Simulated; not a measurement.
Reactions of CH$_{8}$AlFSi$_{2}$ (`F[CH2][Al]([SiH3])[SiH3]`).

Isolated molecules relaxed with PBE0-D4/def2-TZVP; ΔE leaves out vibrations. CCSD(T)/CBS adds triple-zeta CCSD(T) − MP2 to the extrapolated MP2 energy (def2 sets, frozen cores). This one scheme is used for every species. Functionals use def2-TZVPP. B3LYP here is the variant with VWN-RPA as its local correlation; programs differ in this. One conformer a species, not always the lowest.

| reaction | PBE-D4 (eV) | r2SCAN-D4 (eV) | B3LYP-D4 (eV) | HF/CBS(def2) (eV) | CCSD(T)/CBS(def2) (eV) |
| --- | --- | --- | --- | --- | --- |
| `F[CH2][Al]([SiH3])[SiH3]` + `C=CCO` → `C=CCO[SiH3]` + `F[CH2][AlH][SiH3]` | -0.49 | -0.68 | -0.77 | -1.03 | -0.75 |
| `F[CH2][Al]([SiH3])[SiH3]` + `C=N` → `C=[N][Al]([SiH3])[SiH3]` + `CF` | -1.12 | -1.20 | -1.19 | -1.22 | -1.13 |
| `F[CH2][Al]([SiH3])[SiH3]` + `N=C(O)[SiH3]` → `N=C([SiH3])O[SiH3]` + `F[CH2][AlH][SiH3]` | -0.49 | -0.67 | -0.76 | -0.96 | -0.75 |
| `F[CH2][Al]([SiH3])[SiH3]` + H₂ → `[CH3][Al]([SiH3])[SiH3]` + H–F | -1.31 | -1.34 | -1.30 | -1.41 | -1.46 |
| `F[CH2][Al]([SiH3])[SiH3]` + `C[SiH2]O` → `C[SiH2]O[SiH3]` + `F[CH2][AlH][SiH3]` | -0.71 | -0.92 | -1.02 | -1.34 | -1.00 |
| `F[CH2][Al]([SiH3])[SiH3]` + CH₄ → `[CH3][Al]([SiH3])[SiH3]` + `CF` | -0.11 | -0.14 | -0.12 | -0.20 | -0.17 |
| `F[CH2][Al]([SiH3])[SiH3]` → `F[CH2][AlH][SiH3]` + `[SiH2]` | 2.72 | 2.80 | 2.51 | 2.26 | 2.55 |
| `F[CH2][Al]([SiH3])[SiH3]` + SiH₄ → `[SiH3][Al]([SiH3])[SiH3]` + `CF` | -0.40 | -0.34 | -0.29 | -0.29 | -0.33 |
| `F[CH2][Al]([SiH3])[SiH3]` + `BO` → `O[BH][Al]([SiH3])[SiH3]` + `CF` | 0.06 | 0.11 | 0.14 | 0.13 | 0.12 |
| `F[CH2][Al]([SiH3])[SiH3]` + H₂ → `F[CH2][AlH][SiH3]` + SiH₄ | 0.05 | -0.04 | -0.13 | -0.45 | -0.10 |

Largest T1 diagnostic: 0.016, for `C=[N][Al]([SiH3])[SiH3]`.

Wall-clock times of runs on species here (2 to 13 atoms): PBE-D4/def2-TZVPP single point (20 runs), 0.1 to 6 s each on 2 to 4 threads, plus one NVIDIA H100 GPU for one of the runs; PBE0-D4/def2-TZVP vibrational analysis (17 runs), 0.15 s to 6.1 min each on 2 to 4 threads, plus one NVIDIA H100 GPU for one of the runs. They ran on various AMD EPYC, Arm Neoverse and Intel Xeon processors (where recorded). Some hosts and some GPUs were shared, and the program was a development build.
